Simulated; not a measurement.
A set of 12 reactions (group exchange), with CCSD(T)/CBS values in kJ/mol:

```csv
reaction,ΔE
`[Cl][SnH]([Cl])[SeH]` + `[SiH3][SeH]` → `[SeH][SiH2][SeH]` + `[Cl][SnH2][Cl]`,16.3
`C[SiH2]O` + `CS[SiH](F)Cl` → `O[SiH2][SiH](F)Cl` + `CSC`,130.4
`BC#CF` + `C[SiH2][GaH2]` → `[BH2][GaH][SiH2]C` + `C#CF`,65.2
`C[Se]B(F)F` + `O[SiH2]F` → `C[Se][SiH](O)F` + `FBF`,-14.5
`C[Si](F)(F)[SiH3]` + `C=C1CC1C` → `C=C1CC1[SiH3]` + `C[Si](C)(F)F`,-65.9
`N=[C](O)[AlH2]` + `C=CC` → `C=C(C)[C](=N)[AlH2]` + H₂O,10.2
`C=C[O][GaH2]` + `OBNCO` → `OB[NH][GaH2]` + `C=COCO`,28.1
`C[Si]1(O)[BH][AlH]1` + `C=COC` → `C[SiH]1[BH][AlH]1` + `C=COCO`,166.6
`[SiH3]CC[SeH]` + `[CH2]1[CH2][GeH2]1` → `[SeH][CH]1[CH2][GeH2]1` + `CC[SiH3]`,-1.9
`[SiH3][CH2][GaH2]` + `BC` → `C[BH][GaH2]` + `C[SiH3]`,16.5
`C[C](=N)[GeH2][OH]` + `FC1=CN1` → `[OH][GeH2][C]1=CN1` + `CC(=N)F`,-94.7
`[AlH2][SiH2][SiH2][SiH3]` + `N=C[SiH3]` → `N=[C]([AlH2])[SiH3]` + `[SiH3][SiH2][SiH3]`,30.9
```

Calculated with an electronic-structure code (gas phase, PBE0-D4/def2-TZVP geometries, no zero-point term in ΔE). CCSD(T)/CBS is the MP2 limit (def2-TZVPP, def2-QZVPP) plus CCSD(T) − MP2 in def2-TZVPP, frozen cores. This one scheme is used for every species. DFT in def2-TZVPP. B3LYP here is the variant with VWN-RPA as its local correlation; programs differ in this. Elements past krypton have def2 core potentials. For Ga, Ge, Se, Sn outer-core shells are correlated without core-valence functions, which leaves a few kJ/mol of doubt a bond. Scalar relativity is left out up to krypton. Each species was taken in one conformer, which may not be the lowest. Close contacts that the SMILES don't draw, and that count in the energies: Ga···O 2.21 Å in `OB[NH][GaH2]`; H···Al 2.01 Å in `[AlH2][SiH2][SiH2][SiH3]`.

Problem. Give the mean, mean absolute and largest difference (level minus CCSD(T)/CBS, kJ/mol) for: PBE-D4, r2SCAN-D4, PBE0-D4, ωB97M-V, B2PLYP, r2SCAN, B3LYP, HF/def2-TZVPP, SCS-MP2/def2-TZVPP, CCSD/def2-TZVPP, HF/def2-QZVPP, MP2/def2-QZVPP, MP2/CBS(def2), CCSD/CBS(def2). (An estimate is asked.)

Solution. Computed: 
| level | mean | mean absolute | largest |
| --- | --- | --- | --- |
| PBE-D4 | 2.8 | 9.4 | 14.4 |
| r2SCAN-D4 | 2.7 | 4.8 | 15.8 |
| PBE0-D4 | 1.8 | 6.6 | 14.2 |
| ωB97M-V | 0.9 | 3.4 | 12.4 |
| B2PLYP | 2.3 | 4.9 | 16.7 |
| r2SCAN | 2.9 | 5.2 | 18.4 |
| B3LYP | 3.3 | 8.3 | 26.1 |
| HF/def2-TZVPP | 1.2 | 9.1 | 31.6 |
| SCS-MP2/def2-TZVPP | 0.3 | 4.5 | -10.8 |
| CCSD/def2-TZVPP | -0.1 | 2.7 | 7.6 |
| HF/def2-QZVPP | 1.4 | 9.5 | 31.4 |
| MP2/def2-QZVPP | 0.6 | 5.0 | 9.4 |
| MP2/CBS(def2) | 0.5 | 5.2 | 10.3 |
| CCSD/CBS(def2) | -0.1 | 1.2 | 4.0 |

The largest T1 diagnostic in the set is 0.015, for `C=C[O][GaH2]` (customary mark 0.02).

CCSD(T)/CBS is a level of theory with its own doubt, and the functionals carry their triple-zeta basis error, so these figures describe this set and don't rank the functionals.

Wall-clock times of runs on species here (3 to 14 atoms): PBE-D4/def2-TZVPP single point (47 runs), 0.25 to 4.9 s each on 2 to 4 threads; r2SCAN-D4/def2-TZVPP single point (47 runs), 0.45 to 8.5 s each on 2 to 4 threads; wB97M-V/def2-TZVPP single point (47 runs), 0.55 to 21 s each on 2 to 4 threads; CCSD(T)/def2-QZVPP single point (7 runs), 1.4 to 46 s each on 2 threads, plus one NVIDIA H100 GPU for 5 of the runs; PBE0-D4/def2-TZVP relaxation (47 runs), 0.8 s to 2.5 min each on 2 to 4 threads, plus one NVIDIA H100 GPU for one of the runs; PBE0-D4/def2-TZVP vibrational analysis (37 runs), 0.8 s to 4 min each on 2 to 4 threads. They ran on various AMD EPYC, Arm Neoverse and Intel Xeon processors (where recorded). Some hosts and some GPUs were shared, and the program was a development build.
